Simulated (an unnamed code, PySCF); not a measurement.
Energy difference 4 R1 + R2 → P1 + 3 P2 + P3, each structure at its B3LYP-D3(BJ)/def2-TZVP stationary point, reached from a drawn start (curvature not checked).
P1, CH4 (SMILES C) (charge 0, multiplicity 1, Z-matrix in Å and degrees):
```
C
H 1 1.0893
H 1 1.0893 2 109.47
H 1 1.0893 2 109.47 3 -120.00
H 1 1.0893 2 109.47 3 120.00
```
R1: H2 (SMILES [H][H]), charge 0, multiplicity 1.
P2, HCl (SMILES Cl) (charge 0, multiplicity 1):
```xyz
2

Cl     0.000     0.000     0.641
H      0.000     0.000    -0.641
```
P3, SiH4 (SMILES [SiH4]) (charge 0, multiplicity 1):
```xyz
5

Si     0.000     0.000     0.000
H      0.855     0.855     0.855
H     -0.855    -0.855     0.855
H     -0.855     0.855    -0.855
H      0.855    -0.855    -0.855
```
R2: CH3Cl3Si (SMILES C[Si](Cl)(Cl)Cl), charge 0, multiplicity 1.

P less R. No zero-point or thermal terms.

Cores are frozen in the correlated methods. CBS: X⁻³ extrapolation of the correlation energy, Hartree–Fock from the larger set.

Codes used: unnamed code (Gaussian orbitals); PySCF for the D3/D4 terms. No computed number here is a measurement.

The comparison value is 52.39 kcal/mol (MP2/CBS(cc-pV(T+d)Z, cc-pV(Q+d)Z) + ΔCCSD(T)/cc-pV(T+d)Z). It is a level with limits of its own, not the exact answer.

**Question.** Order these levels by how close they come to the comparison value for the reaction energy, closest first: revPBE-D3(BJ)/def2-TZVPP, revPBE-D4/def2-TZVPP, BLYP-D4/def2-TZVPP, SVWN5/def2-TZVPP, BLYP/def2-TZVPP. Give each level's value less the comparison value.

**Answer.** BLYP-D4/def2-TZVPP (0.89 kcal/mol), SVWN5/def2-TZVPP (-1.72 kcal/mol), revPBE-D3(BJ)/def2-TZVPP (2.90 kcal/mol), revPBE-D4/def2-TZVPP (4.73 kcal/mol), BLYP/def2-TZVPP (-9.21 kcal/mol)

The unnamed code is a program for electronic structure.
